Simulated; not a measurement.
Reactions of CH4INOSi (`N[Si]1(I)CO1`).

Gas-phase electronic energies from the program, PBE0-D4/def2-TZVP geometries. CBS: MP2 limit from def2 TZ/QZ plus the TZ coupled-cluster correction, frozen cores. This one scheme is used for every species, atoms too. Functionals use def2-TZVPP. Open shells (•) are unrestricted, without spin–orbit coupling. Spin–orbit coupling would lower the free atoms: a little for C, O, Si; strongly for I. Elements past krypton have def2 core potentials. Bonds to I are less sure, by a few kJ/mol each and by 10 to 20 or more in all where they break to atoms, as the def2 sets lack core-valence functions. Each species was taken in one conformer, which may not be the lowest.

```csv
reaction,PBE-D4 (kJ/mol)
`N[Si]1(I)CO1` + H₂ → `I[SiH]1CO1` + NH₃,45
`N[Si]1(I)CO1` + `[AlH3]` → `N[Si]1([AlH2])CO1` + HI,68
`N[Si]1(I)CO1` + HCl → `N[Si]1(Cl)CO1` + HI,-12
`N[Si]1(I)CO1` → C• + 4 H• + I• + N• + O• + Si•,3328
`N[Si]1(I)CO1` + H–F → `N[Si]1(F)CO1` + HI,-47
```

Give the CCSD(T)/CBS values in the same order. (Estimate.)

Computed: 52, 87, -11, 3254, -52 kJ/mol.

Largest T1 diagnostic: 0.014, for `N[Si]1([AlH2])CO1`.

Wall-clock times of runs on species here (2 to 11 atoms): PBE0-D4/def2-TZVPP single point (11 runs), 0.05 to 3.8 s each; PBE0-D4/def2-TZVP vibrational analysis (9 runs), 0.15 s to 2.6 min each. They ran on 2 to 4 threads of various AMD EPYC, Arm Neoverse and Intel Xeon processors (where recorded). Some hosts were shared, so the times are rough. The program was a development build.
